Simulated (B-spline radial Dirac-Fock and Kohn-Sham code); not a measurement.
## What relativity does to the binding energies of Hs³⁵⁺

System: hassium as Hs³⁵⁺, configuration 1s2 2s2 2p6 3s2 3p6 3d10 4s2 4p6 4d10 4f14 5s2 5p6 5d5 (predicted ground configuration).

Both columns are ΔSCF binding energies of the configuration average from a radial atomic solver: non-relativistic Hartree-Fock with a point nucleus, and Dirac-Fock with a finite nucleus and the Coulomb interaction alone, averaged over the two j levels with weights 2j+1.

| shell | Hartree-Fock (eV) | Dirac-Fock (eV) | shift (eV) | shift (%) |
| --- | --- | --- | --- | --- |
| 1s | 141995.0 | 175495.6 | +33500.65 | +23.59 |
| 2s | 26536.5 | 36113.6 | +9577.13 | +36.09 |
| 2p | 25812.5 | 29178.7 | +3366.18 | +13.04 |
| 3s | 7935.5 | 10474.8 | +2539.29 | +32.00 |
| 3p | 7571.6 | 8562.8 | +991.21 | +13.09 |
| 3d | 6899.2 | 6876.5 | -22.76 | -0.33 |
| 4s | 2985.5 | 3741.7 | +756.21 | +25.33 |
| 4p | 2806.5 | 3099.4 | +292.87 | +10.44 |
| 4d | 2473.0 | 2470.0 | -3.09 | -0.12 |
| 4f | 2008.3 | 1938.2 | -70.02 | -3.49 |
| 5s | 1430.7 | 1679.8 | +249.14 | +17.41 |
| 5p | 1343.3 | 1439.4 | +96.06 | +7.15 |
| 5d | 1193.4 | 1194.3 | +0.88 | +0.07 |

Relativity binds 1s, 2s, 2p, 3s, 3p, 4s, 4p, 5s, 5p, 5d more strongly, among those listed most of all 2s in relative terms, and 3d, 4d, 4f more weakly, because the contracted s and p shells screen the nucleus better.

Values without a named source are computed, but for edge energies of neutral atoms, which are taken from tables.
